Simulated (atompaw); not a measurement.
# Plane-wave convergence, PAW (atompaw) potential for oxygen

oxygen (O), PAW, made with atompaw 4.2.0.5 (PBE, non-relativistic). Core [He], reference 2s2 2p3.5 (charge +0.5). Waves: 2s (bound): rc 1.05 bohr; 2s channel at -1.95 Ry: rc 1.05 bohr; 2p (bound): rc 2.25 bohr; 2p channel at -0.25 Ry: rc 2.25 bohr; 3d channel at 0.15 Ry: rc 1.90 bohr; 3d channel at 1.85 Ry: rc 2.25 bohr. Local part: bessel scheme, radius 2.05 bohr. Core correction: smooth core density matched at 1.55 bohr. Augmentation charge: besselshape compensation charge, radius 2.15 bohr; PAW radius 2.25 bohr; waves and projectors: custom rrkj vanderbiltortho.

The pseudo-atom Hamiltonian at the reference potential is diagonalised in spherical Bessel functions j_l(qr) that vanish at 20 bohr, with q² up to the cutoff. All-electron valence levels (Ry): 2s -2.3037, 2p -1.1969.

Q: How do the lowest levels (Ry) of each channel move with the cutoff, and are there ghosts?

A:

| cutoff (Ry) | s #1 | s #2 | p #1 | d #1 | d #2 | f #1 | Σ f·Δε (mRy) |
| --- | --- | --- | --- | --- | --- | --- | --- |
| 8 | -2.1573 | -0.1923 | -1.1746 | -0.0103 | 0.0781 | 0.0428 | 371.1 |
| 12 | -2.2567 | -0.1996 | -1.1943 | -0.0104 | 0.0778 | 0.0428 | 103.3 |
| 15 | -2.2784 | -0.2010 | -1.1966 | -0.0104 | 0.0777 | 0.0428 | 51.8 |
| 21 | -2.2983 | -0.2021 | -1.1968 | -0.0104 | 0.0777 | 0.0428 | 11.5 |
| 25 | -2.3006 | -0.2022 | -1.1969 | -0.0104 | 0.0777 | 0.0428 | 6.5 |
| 35 | -2.3029 | -0.2023 | -1.1969 | -0.0104 | 0.0777 | 0.0428 | 1.7 |
| 40 | -2.3033 | -0.2023 | -1.1969 | -0.0104 | 0.0777 | 0.0428 | 0.9 |
| 50 | -2.3036 | -0.2023 | -1.1969 | -0.0104 | 0.0777 | 0.0428 | 0.3 |
| 400 | -2.3037 | -0.2023 | -1.1969 | -0.0104 | 0.0777 | 0.0428 | 0.0 |

Result: no extra level below or beside the all-electron valence levels (s, p, d, f tested); 10 mRy is reached at 25 Ry and 1 mRy at 40 Ry.

Timing: the atompaw run behind this took 0.27 s of wall time on one thread (processor not recorded).
